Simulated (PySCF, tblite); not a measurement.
Isomers of C6H7N3, one GFN2-xTB conformer each. Single-point energies are computed at PBE0/pcSseg-1 (PySCF, gas phase, no added dispersion term), electronic only.

Problem. Rank them by PBE0/pcSseg-1 energy, lowest first (kJ/mol).
A. `[CH2:1]=[CH:2][c:3]1[cH:4][c:5]([CH3:6])[n:7][n:8][n:9]1` with C1–C2–C3–C4 180°
B. `[cH:1]1[n:2][n:3][cH:4][c:5]([CH:6]2[CH2:7][CH2:8]2)[n:9]1` with C4–C5–C6–C7 -145°

Solution. B (0.0), A (46.3).

As drawn, the lower has a three-membered ring, which the higher lacks; the higher has a C=C bond outside aromatic rings, which the lower lacks. GFN2-xTB itself gives, in the same order: 0.0, 59.8. Both levels put the same isomer lowest.

Problem. Which frontier levels, dipoles and rotational constants go with these structures?

Solution. 
| SMILES | HOMO (eV, PBE0/pcSseg-1) | LUMO (eV) | dipole (D) | A, B, C (MHz) |
| --- | --- | --- | --- | --- |
| c1nncc(C2CC2)n1 | -6.77 | -1.90 | 3.96 | 4673, 1181, 1017 |
| C=Cc1cc(C)nnn1 | -6.87 | -2.05 | 5.10 | 4167, 1177, 923.1 |

Problem. What happens when harmonic zero-point energies from GFN2-xTB frequencies are added?

Solution. 
```json
{"SMILES": "c1nncc(C2CC2)n1", "ZPE (kJ/mol)": "322.8", "electronic (kJ/mol)": "0.0", "with ZPE (kJ/mol)": "0.0"}
{"SMILES": "C=Cc1cc(C)nnn1", "ZPE (kJ/mol)": "315.2", "electronic (kJ/mol)": "46.3", "with ZPE (kJ/mol)": "38.7"}
```

The zero-point energies span 7.6 kJ/mol. The order is unchanged.

Wall time of the runs with 16 atoms in the input: PBE0/pcSseg-1 NMR shielding in PySCF (2 runs), 27 to 31 s each. They ran on one thread of Arm Neoverse V1. Each time covers all that its run computed. The hosts were shared, so the times are rough.
